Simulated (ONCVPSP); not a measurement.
Md: ONCV pseudisation with LDA (Perdew-Zunger), scalar-relativistic reference atom.

- Element: mendelevium
- Generator: ONCVPSP 4.0.1
- Type: optimised norm-conserving Vanderbilt (ONCV)
- Functional: LDA (Perdew-Zunger)
- Relativity: scalar-relativistic
- Frozen core: [Xe] 4f14 5d10
- Valence charge: 23
- Reference configuration: 5f13 6s2 6p6 7s2
- Partial waves: 6s+7s: rc 2.20 bohr, ncon 4, nbas 7, qcut 4.3 1/bohr, 2 projectors; 6p: rc 2.05 bohr, ncon 4, nbas 7, qcut 8.5 1/bohr, 2 projectors, debl 3.3 Ha; d scattering state at 0.04 Ha: rc 2.30 bohr, ncon 3, nbas 6, qcut 3.8 1/bohr, 2 projectors, debl 1.1 Ha; 5f: rc 1.25 bohr, ncon 4, nbas 8, qcut 11.2 1/bohr, 2 projectors, debl 3.7 Ha
- Local potential: polynomial inside 1.15 bohr (lpopt 5, dvloc0 1 Ha)
- Core correction: Teter function, fcfact 4.25, rcfact 1.05

In the d channel the program set the typed energies aside and used 0.050, 1.150 Ha.

- Cutoffs needed: 61 Ha and 154 Ha (the cutoffs (Ha) at which the residual kinetic energy of the hardest occupied pseudo-wave falls to 1 and 0.1 mHa per electron)
- Ghost test: ghosts flagged at negative energy: s at -82.3 eV; GHOST(+) flagged for p at 93.1 eV, d at 142.3 eV; a true bound ghost makes a file unfit for plane-wave use
- Largest excitation error: -15 meV (all-electron minus pseudo) for 5f13 6s2 6p6 7s0, out of 4 test configurations
- rms error of d²Exc/dni dnj: 4.65 mHa without and 2.87 mHa with the model core

Cost: the ONCVPSP run behind this took 6.4 s of wall time on one thread (processor not recorded).
